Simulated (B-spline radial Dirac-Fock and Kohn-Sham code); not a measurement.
Scattering functions of Mt

System: the free meitnerium atom in the configuration 1s2 2s2 2p6 3s2 3p6 3d10 4s2 4p6 4d10 4f14 5s2 5p6 5d10 5f14 6s2 6p6 6d6 7s2 7p1 (not the ground configuration).

The computed values come from a radial finite-basis atomic code: relativistic Hartree-Fock (Dirac-Fock) wave functions, averaged over the configuration. f₀ is the Fourier transform of the spherical electron density, S the Waller-Hartree incoherent function, and s = sin θ/λ. The electron scattering factor follows from the Mott-Bethe formula f_e = 0.023934 Å⁻¹·(Z − f₀)/s².

```
s (Å⁻¹)       f₀       S  f_e (Å)
      0  109.000   0.000        –
   0.09  104.303   4.945   13.878
    0.1  103.400   5.716   13.402
   0.13  100.503   7.975   12.034
   0.16   97.447  10.107   10.802
   0.19   94.344  12.132    9.717
   0.24   89.249  15.375    8.207
   0.29   84.378  18.469    7.007
   0.36   78.028  22.458    5.720
   0.44   71.475  26.584    4.639
   0.55   63.675  31.744    3.586
   0.67   56.637  36.749    2.792
   0.83   49.236  42.651    2.076
   1.01   42.931  48.530    1.550
   1.25   36.698  55.293    1.107
   1.53   31.165  61.979    0.796
   1.88   25.547  68.381    0.565
   2.32   20.029  74.104    0.396
   2.85   15.770  79.579    0.275
    3.5   13.012  85.209    0.188
    4.3   10.806  90.407    0.127
   5.29    8.391  94.661    0.086
    6.5    6.298  98.134    0.058
```

f₀ starts at the number of electrons, 109, and has fallen to half at s ≈ 0.72 Å⁻¹. The sum of ⟨r²⟩ over the electrons is 95.47 bohr². It fixes the forward electron scattering factor, f_e(0) = (a₀/3)Σ⟨r²⟩ = 16.840 Å.
